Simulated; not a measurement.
```yaml
crystal:
  periodic: [false, false, false]
  atoms:
    - {symbol: B, position_ang: [-0.350502, 2.221168, -0.856223]}
    - {symbol: Ga, position_ang: [1.051347, 0.842892, -0.204574]}
    - {symbol: C, position_ang: [0.617707, -0.988284, 0.424922]}
    - {symbol: C, position_ang: [-0.853894, -1.382210, 0.426282]}
    - {symbol: H, position_ang: [-0.685781, 2.302591, -2.004989]}
    - {symbol: H, position_ang: [-0.881714, 2.998236, -0.112803]}
    - {symbol: H, position_ang: [2.589438, 1.218430, -0.185046]}
    - {symbol: H, position_ang: [1.047932, -1.080817, 1.429482]}
    - {symbol: H, position_ang: [1.205695, -1.676102, -0.194807]}
    - {symbol: H, position_ang: [-1.287910, -1.326250, -0.575745]}
    - {symbol: H, position_ang: [-1.004977, -2.404951, 0.786094]}
    - {symbol: H, position_ang: [-1.447330, -0.724702, 1.067406]}
basis:
  gaussian: {orbitals: cc-pVDZ, nuclear_model: gaussian}
hamiltonian: {xc: {name: r2SCAN}, dispersion: d3bjatm}
```

```sh
$ dft run in.yaml --threads 2 --pin off --events-out ev --progress --plain --max-ram 4352MiB
```

It prints (some lines left out):

```
Functional definition: r2SCAN
1356 factors; their error is unknown
mean field evaluation 1: about -55244.9734 eV, gradient 5.8e1 eV
mean field evaluation 2: about -55232.8860 eV, gradient 8.4e1 eV
mean field evaluation 4: about -55253.8343 eV, gradient 5.0e0 eV
mean field evaluation 8: about -55253.9149 eV, gradient 7.7e-2 eV
mean field evaluation 16: about -55253.8731 eV, gradient 3.1e-5 eV
mean field -55253.87311282 eV, -2030.5423844759 hartree, gradient 3.1e-5 eV, S^2 0.000000; 0 other end points of the search recorded, 0 dependent functions left out
reference -55253.87312556 eV, -2030.5423849439 hartree; 28, 28 occupied and 81, 81 virtual orbitals, 1356 factors
Total energy: -55253.93211629 eV, -2030.5445528134 hartree
```

It took 3.8 s on 2 threads of an Arm Neoverse V1 on a shared host, with 0.17 GiB of host memory at the peak.
